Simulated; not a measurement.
Consider the ligand exchange at the Si–O bond: `CO[SiH](O)O[SiH2]O` + `OCF` → `O[SiH2]OCF` + `CO[SiH](O)O`.

Program: an electronic-structure code. Geometries: PBE0-D4/def2-TZVP. ΔE: electronic, gas phase. CCSD(T)/CBS adds triple-zeta CCSD(T) − MP2 to the extrapolated MP2 energy (def2 sets, frozen cores). DFT in def2-TZVPP. B3LYP here is the variant with VWN-RPA as its local correlation; programs differ in this. One conformer a species, not always the lowest.

Question: Is it downhill or uphill in electronic energy at CCSD(T)/CBS, and by how much? (Estimate.)

Answer: the program gave: Uphill: ΔE = +7.1 kcal/mol.

Question: What do these levels give: PBE-D4, PBE0-D4, B3LYP-D4, r2SCAN, B3LYP, HF/def2-TZVPP, MP2/def2-TZVPP, HF/def2-QZVPP, MP2/def2-QZVPP, SCS-MP2/def2-QZVPP, HF/CBS(def2), CCSD/CBS(def2)? (Best estimate.)

Answer: Computed: PBE-D4 6.6, PBE0-D4 7.1, B3LYP-D4 7.3, r2SCAN 6.7, B3LYP 5.9, HF/def2-TZVPP 6.6, MP2/def2-TZVPP 6.8, HF/def2-QZVPP 6.7, MP2/def2-QZVPP 6.9, SCS-MP2/def2-QZVPP 6.8, HF/CBS(def2) 6.8, CCSD/CBS(def2) 7.0 kcal/mol.

Largest T1 diagnostic among the species: 0.012.

The D4 term adds +1.4 kcal/mol with B3LYP and +0.9 kcal/mol with PBE0; it sums over pairs of atoms, weighted by their polarisabilities, and B3LYP, whose exchange is more repulsive, gets the larger term.

Wall-clock times of runs on species here (6 to 15 atoms): PBE-D4/def2-TZVPP single point (4 runs), 0.85 to 3.4 s each on 2 to 4 threads, plus one NVIDIA H100 GPU for one of the runs; PBE0-D4/def2-TZVP vibrational analysis (2 runs), 24 s to 2.6 min each on 2 to 4 threads. They ran on AMD EPYC 7R13 or Arm Neoverse N1 (where recorded). Some hosts and some GPUs were shared with other jobs. The program was a development build.
